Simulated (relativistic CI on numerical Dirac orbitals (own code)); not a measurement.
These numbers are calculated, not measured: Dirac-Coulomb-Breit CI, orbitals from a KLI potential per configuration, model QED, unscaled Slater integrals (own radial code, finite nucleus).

The strongest absorption lines from the ground level of an ion, among the configurations computed and to levels below about 1180 eV (vacuum wavelength in Å, gf): 18.417 (1.9), 18.468 (2.4), 18.508 (3.7), 19.262 (0.077), 21.376 (0.7), 35.465 (2.7), 36.027 (1.4), 38.519 (0.19).

**Question.** Which ion is it?
A. Bk⁶⁴⁺
B. Bk⁶⁰⁺
C. Fr⁵²⁺
D. Bk⁶²⁺

**Answer.** D. Bk⁶²⁺ has 35 electrons and the ground level 4s2.4p5 2P°_3/2; the strongest line goes to 4s2.4p4.4d 2D_5/2. The pattern of lines fixes the number of electrons, and along that sequence the line energies rise steadily with the charge (about as its square where n changes within one kind of shell, about linearly where n is kept but much faster in heavy ions where fine structure, which grows about as Z⁴, sets the gap, and irregularly where shells cross), which fixes Z. Configurations outside the model, such as inner-shell arrays, can give stronger lines. At this charge energies of transitions that change n are usually good to better than 1 %, and those within a shell (Δn = 0) to a few per cent.

LS names give the leading component of a level, which can be under half, so a name can repeat, a term be missing and a line seem to break the LS rules.

Cost: the calculation behind this needed 2.3 s on one thread of Intel Xeon Platinum 8259CL (Skylake/Cascade Lake). The host was shared with other jobs, which can slow a run.
